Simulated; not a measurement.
Isolated molecules relaxed with PBE0-D4/def2-TZVP; ΔE leaves out vibrations. CCSD(T)/CBS adds triple-zeta CCSD(T) − MP2 to the extrapolated MP2 energy (def2 sets, frozen cores). This one scheme is used for every species. DFT in def2-TZVPP. For Ge outer-core shells are correlated without core-valence functions, which leaves a few kJ/mol of doubt a bond. Scalar relativity is left out up to krypton. One conformer a species, not always the lowest.

`B[CH2][GeH3]` + `[CH3][AlH][SH]` → `[CH3][AlH][S][GeH3]` + `BC`  (ligand exchange at a Ge–C bond)

CCSD(T)/CBS gives -10.1 kcal/mol.

(1) Another level gave -9.7 kcal/mol. Which?
A. BLYP-D4/def2-TZVPP
B. CCSD(T)/def2-TZVPP
C. LDA (SPW92)/def2-TZVPP
D. HF/def2-TZVPP

(2) What do rigid-rotor, harmonic-oscillator terms from PBE0-D4/def2-TZVP frequencies (298.15 K, 1 bar) make of the CCSD(T)/CBS value? (An estimate is asked.)

Largest T1 diagnostic among the species: 0.011.

## Answers

(1) B. CCSD(T)/def2-TZVPP -9.7, BLYP-D4 -10.7, HF/def2-TZVPP -12.6, LDA (SPW92) -8.7 kcal/mol.

(2) The calculation gave: ΔZPE = +0.8 kcal/mol, ΔH = -8.9 kcal/mol, ΔS = -2 J/(mol·K), ΔG = -8.8 kcal/mol. Modes under 50 cm⁻¹ make the entropy rough.

In def2-TZVPP, CCSD(T) changes the Hartree–Fock value by +2.9 kcal/mol (the triples alone add +0.1 kcal/mol) and MP2 changes it by +2.3 kcal/mol. The D4 term adds −1.1 kcal/mol with B3LYP and −0.6 kcal/mol with PBE0; it sums over pairs of atoms, weighted by their polarisabilities, and B3LYP, whose exchange is more repulsive, gets the larger term.

B3LYP here is the variant with VWN-RPA as its local correlation; programs differ in this.

CCSD(T)/CBS has its own doubt, a few kJ/mol and more with outer-core shells, so smaller differences from it don't rank the levels.

Wall times of runs on species here (7 to 11 atoms): BLYP-D4/def2-TZVPP single point (4 runs), 1.8 to 3.1 s each; PBE0-D4/def2-TZVPP single point (4 runs), 1.3 to 3.8 s each; PBE0-D4/def2-TZVP relaxation (4 runs), 12 s to 2.1 min each; CCSD(T)/def2-TZVPP single point (4 runs), 7 s to 3 min each; PBE0-D4/def2-TZVP vibrational analysis (4 runs), 38 s to 2.4 min each. They ran on 2 to 4 threads of Arm Neoverse V2 (where recorded). Some hosts were shared with other jobs. The program was a development build.
